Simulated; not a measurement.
Hs, configuration [Rn] 5f14 6d6 7s2. Calculated with a radial shooting solver on a logarithmic mesh with Libxc functionals: scalar-relativistic Kohn-Sham, PBE, spin-polarised, spherical densities, finite nucleus; open shells are filled with parallel spins first (spin-orbit coupling, left out, can overturn this in heavy ions); Fermi nuclear charge, rms radius 5.97 fm (estimated from 0.836 A^(1/3) + 0.57 fm); hard spherical wall at 3.5 bohr.

Normalised radial functions P(r) = r R(r), r in bohr:

r	6p down
0.001446	0.0084
0.001913	0.0129
0.002551	0.0198
0.003375	0.0298
0.004466	0.0443
0.005957	0.0655
0.007881	0.0934
0.01051	0.1295
0.01391	0.1683
0.01855	0.2020
0.02455	0.2105
0.03248	0.1696
0.04332	0.0549
0.05731	-0.1141
0.07644	-0.2645
0.1011	-0.2532
0.1349	-0.0022
0.1785	0.3172
0.2362	0.3541
0.315	-0.0704
0.4168	-0.5239
0.5559	-0.3933
0.7355	0.3077
0.9809	0.9395
1.298	1.0081
1.717	0.6791
2.29	0.3052
3.031	0.0778

6p down: eigenvalue -34.774 eV, 4 radial nodes at r = 0.0478, 0.135, 0.304, 0.659 bohr, <r> = 1.30 bohr, 90 % of the charge inside 1.88 bohr.

The calculation behind this took 0.44 s (wall time) on one thread (processor not recorded).
